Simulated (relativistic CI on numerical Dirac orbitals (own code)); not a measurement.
# Radial parameters of No XLV

Calculated at this level of theory: Dirac-Coulomb-Breit CI, orbitals from a KLI potential per configuration, a model potential for QED, unscaled Slater integrals (own radial code, finite nucleus).

Slater integrals F^k, G^k are unscaled and averaged over j, outside the closed core [Ar] 3d10; ζ comes from projecting the Hamiltonian with its Breit term on Σ l·s of the shell.

- 4s2 4p6 4d10 4f12: F^2(4f,4f) = 380930, F^4(4f,4f) = 248760, F^6(4f,4f) = 182060, ζ(4f) = 51478 cm⁻¹; <r>(4f) = 0.2765, <r^2>(4f) = 0.08738 (bohr units).
- 4s2 4p6 4d9 4f13: ζ(4d) = 255720, F^2(4d,4f) = 341590, F^4(4d,4f) = 221730, G^1(4d,4f) = 353280, G^3(4d,4f) = 242100, G^5(4d,4f) = 177380, ζ(4f) = 51172 cm⁻¹; <r>(4d) = 0.2936, <r^2>(4d) = 0.09882, <r>(4f) = 0.2768, <r^2>(4f) = 0.08757 (bohr units).
- 4s2 4p6 4d10 4f11 5s: F^2(4f,4f) = 383340, F^4(4f,4f) = 250440, F^6(4f,4f) = 183320, ζ(4f) = 52213, G^3(4f,5s) = 54018 cm⁻¹; <r>(4f) = 0.275, <r^2>(4f) = 0.08642, <r>(5s) = 0.4869, <r^2>(5s) = 0.2647 (bohr units).

Averages of the first 10 configurations, taken without configuration mixing, which lowers the lowest level and can move excited configurations by several eV; other configurations of the list can lie among them:

```json
{"Configuration": "4s2 4p6 4d10 4f12", "Parity": "even", "States": "91", "Average energy above the lowest level (eV)": "23.2"}
{"Configuration": "4s2 4p6 4d9 4f13", "Parity": "odd", "States": "140", "Average energy above the lowest level (eV)": "481.5"}
{"Configuration": "4s2 4p6 4d10 4f11 5s", "Parity": "odd", "States": "728", "Average energy above the lowest level (eV)": "364.3"}
{"Configuration": "4s2 4p6 4d8 4f14", "Parity": "even", "States": "45", "Average energy above the lowest level (eV)": "943.4"}
{"Configuration": "4s2 4p6 4d10 4f10 5s2", "Parity": "even", "States": "1001", "Average energy above the lowest level (eV)": "721.0"}
{"Configuration": "4s2 4p6 4d10 4f11 5p", "Parity": "even", "States": "2184", "Average energy above the lowest level (eV)": "562.1"}
{"Configuration": "4s2 4p5 4d10 4f13", "Parity": "even", "States": "84", "Average energy above the lowest level (eV)": "996.4"}
{"Configuration": "4s2 4p6 4d10 4f10 5s 5p", "Parity": "odd", "States": "12012", "Average energy above the lowest level (eV)": "914.7"}
{"Configuration": "4s2 4p6 4d9 4f12 5s", "Parity": "even", "States": "1820", "Average energy above the lowest level (eV)": "819.1"}
{"Configuration": "4s2 4p4 4d10 4f14", "Parity": "even", "States": "15", "Average energy above the lowest level (eV)": "1970.7"}
```

Cost: the run behind this took 6.1 s (wall time) on one thread (processor not recorded).
